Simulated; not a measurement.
Cf, configuration [Rn] 5f10 6d0.5 7s1.5 (fractional occupations, a model configuration). All-electron calculation, Dirac Kohn-Sham, PBE, spin-unpolarised, spherical densities, finite nucleus; open shells fill j = l - 1/2 first; Fermi nuclear charge, rms radius 5.84 fm (estimated from 0.836 A^(1/3) + 0.57 fm). Program: a radial shooting solver on a logarithmic mesh with Libxc functionals.

Spin-orbit splittings of the eigenvalues, e(l+1/2) - e(l-1/2), with zeta = 2 splitting/(2l+1) and mean radii in bohr:

shell	occ.	splitting (eV)	zeta (eV)	<r> j=l-1/2	<r> j=l+1/2
2p	6	5266	3511	0.04100	0.05208
3p	6	1233	822.2	0.1250	0.1448
3d	10	240.6	96.25	0.1244	0.1301
4p	6	331.7	221.1	0.2858	0.3240
4d	10	59.54	23.81	0.3182	0.3293
4f	14	16.32	4.661	0.3132	0.3185
5p	6	84.21	56.14	0.6091	0.6897
5d	10	12.51	5.005	0.7582	0.7861
5f	10	1.601	0.4576	1.187	1.245
6p	6	12.82	8.548	1.463	1.748
6d	0.5	0.3625	0.1450	3.812	4.467

Timing: the calculation behind this took 0.25 s of wall time on one thread (processor not recorded).
